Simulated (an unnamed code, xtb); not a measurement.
## A geometry optimisation of CH2Cl3In with r2SCAN-D4/def2-SVP

The starting geometry of this gas-phase singlet has its atoms placed at random.

```xyz
7

C     1.0335   -1.4385   -0.0915
Cl    1.8314   -0.1169   -1.0255
Cl   -1.3031    1.6366   -0.7878
Cl   -0.1218    1.2284    0.6909
In   -0.8926   -0.4413    1.9579
H     2.0873    0.6719    0.3600
H    -0.4159   -0.9273   -0.1634
```

Task: One run relaxed it with r2SCAN-D4/def2-SVP. What is a likely outcome?

Result: It ends as a structure with Cl4 bridging In5 and H6, given below by its coordinates. Distances that change by over a tenth: Cl4–In5 (2.23 → 2.96 Å), In5–H7 (2.23 → 3.10 Å). Contacts that open: Cl2–H6 (1.61 → 2.01 Å), Cl3–Cl4 (1.94 → 4.04 Å). Contacts that close: C1–Cl3 (3.92 → 1.84 Å), C1–In5 (2.98 → 2.38 Å), C1–H7 (1.54 → 1.10 Å), Cl4–H6 (2.30 → 1.34 Å).

The energy falls by 10.88 eV over 20 steps:

```json
{"step": "1", "E − E(last) (eV)": "10.883"}
{"step": "3", "E − E(last) (eV)": "6.509"}
{"step": "5", "E − E(last) (eV)": "5.067"}
{"step": "7", "E − E(last) (eV)": "3.500"}
{"step": "9", "E − E(last) (eV)": "1.823"}
{"step": "12", "E − E(last) (eV)": "0.561"}
{"step": "14", "E − E(last) (eV)": "0.079"}
{"step": "16", "E − E(last) (eV)": "0.021"}
{"step": "18", "E − E(last) (eV)": "0.001"}
{"step": "20", "E − E(last) (eV)": "0.000"}
```

Final geometry (Å):

```xyz
7

C     0.0012   -0.7030   -0.3196
Cl    1.6539   -0.1924   -0.8940
Cl   -1.2801    0.3381   -1.1227
Cl    1.2287    1.8647    1.6469
In   -0.8869   -0.1934    1.8341
H     1.6306    1.2001    0.5591
H    -0.1284   -1.7012   -0.7633
```

From the same start GFN2-xTB ends elsewhere, differing in C1–Cl3 (4.36 against 1.84 Å here), Cl3–In5 (2.39 against 3.03 Å here).

From so rough a start the end depends on the optimiser's path, so another program may land elsewhere. The end wasn't checked by frequencies. Atoms past krypton carry core potentials, without spin–orbit terms. Run with the unnamed code, 31 s on 2 threads of Intel(R) Xeon(R) 6975P-C (Granite Rapids), with other jobs on the host.
